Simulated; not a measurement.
Fe+, 25 electrons, occupied as [Ar] 3d6 4s1.

Calculated with a radial shooting solver on a logarithmic mesh with Libxc functionals: scalar-relativistic Kohn-Sham, TASK exchange with Perdew-Wang LDA correlation, spin-polarised, spherical densities, finite nucleus; open shells are filled with parallel spins first; meta-GGA in the generalised Kohn-Sham scheme; Fermi nuclear charge, rms radius 3.7377 fm.

Energy parts (Ry):
part                       energy
total                 -2544.08928
kinetic                2573.55624
electron-nucleus      -6069.92491
Hartree                1062.88811
exchange-correlation   -110.60873

Orbitals (lengths in bohr, moments of r in powers of bohr; <r^-3> diverges for s and p1/2; r(90%) holds 90 % of the orbital's charge):
orbital	occ.	eigenvalue (Ry)	r(90%)	<r^-3>
1s up	1	-516.8867	0.105	-
1s down	1	-516.8861	0.105	-
2s up	1	-61.70556	0.415	-
2s down	1	-61.47757	0.413	-
2p up	3	-52.61545	0.387	480.1
2p down	3	-52.44967	0.385	482.7
3s up	1	-7.98865	1.22	-
3s down	1	-7.55919	1.23	-
3p up	3	-5.39642	1.33	60.09
3p down	3	-4.95754	1.33	58.56
3d up	5	-1.32667	1.88	5.094
3d down	1	-0.84840	1.96	4.923
4s up	1	-1.01426	3.84	-

The highest occupied level is 3d down at -11.543 eV. The spin density at the nucleus is 7.891 e/bohr^3 (1s 0.211, 2s -3.577, 3s 2.270, 4s 8.987). Spin moment in Bohr magnetons: 5. The density falls to 0.001 e/bohr^3 at r = 3.81 bohr. For comparison, the ionisation energy in NIST's Atomic Spectra Database is 16.199 eV (measured). In exact Kohn-Sham theory the highest level is minus the ionisation energy, but local and semilocal functionals leave it too shallow, through self-interaction and a potential that decays too fast; potentials with the right tail come closer. Summed over all electrons, <r^2> = 24.50 bohr^2, which gives a Langevin (diamagnetic) susceptibility term of -19.4 x 10^-6 cm^3/mol.

Run on one thread of a shared host, so times are rough (Arm Neoverse N1): 0.33 s of CPU time, 0.33 s wall, 24 iterations on 2314 mesh points.

Empty levels of this run are not shown, since the potential may be unsettled where no density lies.
